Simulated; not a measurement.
Computed with an electronic-structure code on PBE0-D4/def2-TZVP structures; ΔE is electronic, products minus reactants. CCSD(T)/CBS adds triple-zeta CCSD(T) − MP2 to the extrapolated MP2 energy (def2 sets, frozen cores). Functionals use def2-TZVPP. B3LYP here is the variant with VWN-RPA as its local correlation; programs differ in this. For Br, Ga outer-core shells are correlated without core-valence functions, which leaves a few kJ/mol of doubt a bond. Scalar relativity is left out up to krypton. One conformer a species, not always the lowest.

`C=C([SiH3])[SiH2][SiH3]` + `[OH][Ga]([OH])[Br]` → `[OH][Ga]([Br])[O][SiH3]` + `C=C[SiH2][SiH3]`  (ligand exchange at the Si–C bond)

`C=C([SiH3])[SiH2][SiH3]`:

```xyz
15

C    -0.399    0.801    2.005
C    -0.262    0.702    0.678
Si    0.844    1.908   -0.220
Si   -1.154   -0.657   -0.243
Si    0.368   -2.174   -1.178
H    -1.031    0.123    2.576
H     0.113    1.565    2.586
H     1.409    2.878    0.756
H     1.955    1.187   -0.900
H     0.078    2.639   -1.264
H    -2.062   -1.367    0.701
H    -1.970   -0.076   -1.347
H     1.236   -1.495   -2.178
H    -0.358   -3.282   -1.857
H     1.234   -2.753   -0.115
```

`[OH][Ga]([OH])[Br]`:

Z-matrix (Å, degrees):
```
Ga
O 1 1.767
Br 1 2.265 2 119.2
O 1 1.773 2 119.0 3 180.0
H 2 0.961 1 112.4 3 -180.0
H 4 0.960 1 113.7 2 180.0
```

`[OH][Ga]([Br])[O][SiH3]`:

Z-matrix (Å, degrees):
```
Si
O 1 1.639
H 1 1.488 2 111.2
H 1 1.487 2 110.1 3 120.6
H 1 1.485 2 108.4 3 -120.1
Ga 2 1.766 1 138.4 3 -27.3
Br 6 2.256 2 121.2 1 0.4
O 6 1.766 2 118.7 1 -179.6
H 8 0.961 6 112.3 2 0.1
```

`C=C[SiH2][SiH3]`:

```xyz
12

C    -1.499    1.792   -0.207
C    -0.529    1.188    0.475
Si   -0.341   -0.661    0.574
Si    1.620   -1.348   -0.508
H    -2.263    1.229   -0.735
H    -1.575    2.874   -0.267
H     0.207    1.811    0.982
H    -0.272   -1.102    1.996
H    -1.524   -1.300   -0.067
H     1.564   -0.997   -1.954
H     2.801   -0.668    0.093
H     1.812   -2.818   -0.383
```

| level | ΔE (eV) |
| --- | --- |
| B3LYP-D4 | -0.97 |
| PBE0 | -0.90 |
| B3LYP | -1.04 |
| HF/def2-TZVPP | -1.27 |
| MP2/def2-TZVPP | -0.97 |
| SCS-MP2/def2-TZVPP | -1.03 |
| MP2/def2-QZVPP | -0.96 |
| HF/CBS(def2) | -1.28 |

Task: What does CCSD(T)/CBS give? (An estimate is asked.)

Result: Computed: -0.97 eV. The listed levels differ from it by 0.00, 0.07, -0.07, -0.30, 0.00, -0.06, 0.01, -0.31 eV.

Largest T1 diagnostic among the species: 0.013.

The D4 term adds +0.07 eV with B3LYP and +0.04 eV with PBE0; it sums over pairs of atoms, weighted by their polarisabilities, and B3LYP, whose exchange is more repulsive, gets the larger term. From PBE to PBE0 (25 % exact exchange), in def2-TZVPP and without D4, ΔE moves by −0.07 eV. In def2-TZVPP, CCSD(T) changes the Hartree–Fock value by +0.28 eV (the triples alone add +0.05 eV) and MP2 changes it by +0.30 eV.

CCSD(T)/CBS has its own doubt, a few kJ/mol and more with outer-core shells, so smaller differences from it don't rank the levels.

Wall-clock times of runs on species here (6 to 15 atoms): PBE0-D4/def2-TZVPP single point (4 runs), 0.9 to 8.5 s each on 2 to 4 threads, plus one NVIDIA H100 GPU for one of the runs; B3LYP-D4/def2-TZVPP single point (4 runs), 1.2 to 11 s each on 2 to 4 threads, plus one NVIDIA H100 GPU for one of the runs; MP2/def2-QZVPP single point (4 runs), 3.9 to 17 s each on 2 to 4 threads, plus one NVIDIA H100 GPU for 2 of the runs; CCSD(T)/def2-TZVPP single point (4 runs), 3.8 to 47 s each on 2 to 4 threads, plus one NVIDIA H100 GPU for 2 of the runs; PBE0-D4/def2-TZVP relaxation (4 runs), 7 to 24 s each on 2 to 4 threads, plus one NVIDIA H100 GPU for 2 of the runs; PBE0-D4/def2-TZVP vibrational analysis (3 runs), 27 s to 1.8 min each on 2 to 4 threads, plus one NVIDIA H100 GPU for one of the runs. They ran on AMD EPYC 7R13 or AMD EPYC 9R45 (where recorded). Some hosts and some GPUs were shared, so the times are rough. The program was a development build.
